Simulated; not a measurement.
Input:

Input:
```yaml
crystal:
  periodic: [false, false, false]
  atoms:
    - {symbol: Rb, position_ang: [-0.00000000, -0.00000000, -0.41833162]}
    - {symbol: O, position_ang: [0.00000000, 0.00000000, 1.93478374]}
basis:
  gaussian:
    orbitals: def2-TZVPD
hamiltonian:
  xc: {name: BLYP}
magnetization: {spin_polarized: true, initial_magnetization: 1}
output: {forces: true}
```

Task: What final total energy does it print?

Result: -99.24221 Eh (BLYP/def2-TZVPD). The basis has 73 functions.
